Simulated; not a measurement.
A set of 12 reactions (group exchange), with CCSD(T)/CBS values in kJ/mol:

```tsv
reaction	ΔE
`CCC[O][AlH2]` + `C=C[NH][Zn][CH3]` → `[CH3][Zn][NH][AlH2]` + `C=COCCC`	31.9
`C#[C][GeH]([C]#C)[C]#C` + `C#CNC` → `C#[C][GeH2][C]#C` + `C#CCNC#C`	39.3
`N[SiH2]/C=C/[SiH3]` + `OCO` → `N[SiH2]C(O)O` + `C=C[SiH3]`	21.3
`C[CH](F)[InH][F]` + `CCO[SiH3]` → `[F][InH][CH2]O[SiH3]` + `CC(C)F`	-19.6
`[F][GeH2][S][GeH3]` + `CBF` → `C[B](F)[GeH3]` + `[F][GeH2][SH]`	64.6
`CB[Se]C` + `CCC(O)=S` → `CBCC(O)=S` + `C[Se]C`	85.9
`[SiH3][O][InH][Cl]` + `C=NC=O` → `O=C/N=C\[SiH3]` + `[OH][InH][Cl]`	112.6
`[F][SnH2][PH]S` + `O[SiH3]` → `O[SiH2]PS` + `[F][SnH3]`	13.8
`[SiH3]/C=[CH]/[GeH3]` + `[GeH3][SiH2][SiH2][SiH2][GeH3]` → `[GeH3][SiH2][SiH2][SiH2][GeH2][GeH3]` + `C=C[SiH3]`	-53.1
`C[CH](F)[InH][F]` + GeH₄ → `[F][InH][GeH3]` + `CCF`	-93.6
`[SiH3]B[CH2][GaH2]` + `BOC` → `COB[SiH3]` + `B[CH2][GaH2]`	10.8
`F[SiH]([SiH3])[GeH3]` + `C=C` → `C=C[SiH](F)[GeH3]` + SiH₄	-11.1
```

Gas-phase electronic energies from the program, PBE0-D4/def2-TZVP geometries. CCSD(T)/CBS adds triple-zeta CCSD(T) − MP2 to the extrapolated MP2 energy (def2 sets, frozen cores). This one scheme is used for every species. Double bonds are as drawn, so ΔE can hold a change between cis and trans. DFT in def2-TZVPP. B3LYP here is the variant with VWN-RPA as its local correlation; programs differ in this. Elements past krypton have def2 core potentials. For Ga, Ge, In, Se, Sn outer-core shells are correlated without core-valence functions, which leaves a few kJ/mol of doubt a bond. Scalar relativity is left out up to krypton. One conformer a species, not always the lowest.

Question: Give the mean, mean absolute and largest difference (level minus CCSD(T)/CBS, kJ/mol) for: PBE-D4, PBE0-D4, ωB97X-V, ωB97M-V, B2PLYP, PBE, PBE0, B3LYP, HF/def2-TZVPP, MP2/def2-TZVPP, SCS-MP2/def2-TZVPP, CCSD(T)/def2-TZVPP, MP2/def2-QZVPP, MP2/CBS(def2). (Best estimate.)

Answer: the program gave:
| level | mean | mean absolute | largest |
| --- | --- | --- | --- |
| PBE-D4 | -3.0 | 6.6 | -20.6 |
| PBE0-D4 | -2.1 | 4.9 | -10.1 |
| ωB97X-V | -1.5 | 3.4 | -7.7 |
| ωB97M-V | -2.1 | 2.9 | -7.6 |
| B2PLYP | 0.2 | 2.7 | 6.9 |
| PBE | -2.9 | 6.4 | -19.3 |
| PBE0 | -2.0 | 5.0 | -9.2 |
| B3LYP | -0.6 | 4.7 | 10.5 |
| HF/def2-TZVPP | 3.2 | 10.8 | 27.5 |
| MP2/def2-TZVPP | 1.4 | 3.2 | -9.3 |
| SCS-MP2/def2-TZVPP | 2.0 | 4.1 | -9.3 |
| CCSD(T)/def2-TZVPP | 0.1 | 1.8 | -5.0 |
| MP2/def2-QZVPP | 1.4 | 2.8 | 8.5 |
| MP2/CBS(def2) | 1.3 | 2.9 | 8.7 |

The largest T1 diagnostic in the set is 0.017, for `O=C/N=C\[SiH3]` (customary mark 0.02).

CCSD(T)/CBS is a level of theory with its own doubt, and the functionals carry their triple-zeta basis error, so these figures describe this set and don't rank the functionals.

Wall-clock times of runs on species here (5 to 20 atoms): PBE-D4/def2-TZVPP single point (46 runs), 0.6 to 10 s each on 2 to 4 threads, plus one NVIDIA H100 GPU for 4 of the runs; wB97X-V/def2-TZVPP single point (46 runs), 1.5 to 20 s each on 2 to 4 threads, plus one NVIDIA H100 GPU for 4 of the runs; MP2/def2-QZVPP single point (37 runs), 3.6 to 52 s each on 2 to 4 threads, plus one NVIDIA H100 GPU for 3 of the runs; PBE0-D4/def2-TZVP vibrational analysis (39 runs), 9 s to 5.1 min each on 2 to 4 threads, plus one NVIDIA H100 GPU for one of the runs. They ran on various AMD EPYC, Arm Neoverse and Intel Xeon processors (where recorded). Some hosts and some GPUs were shared, so the times are rough. The program was a development build.
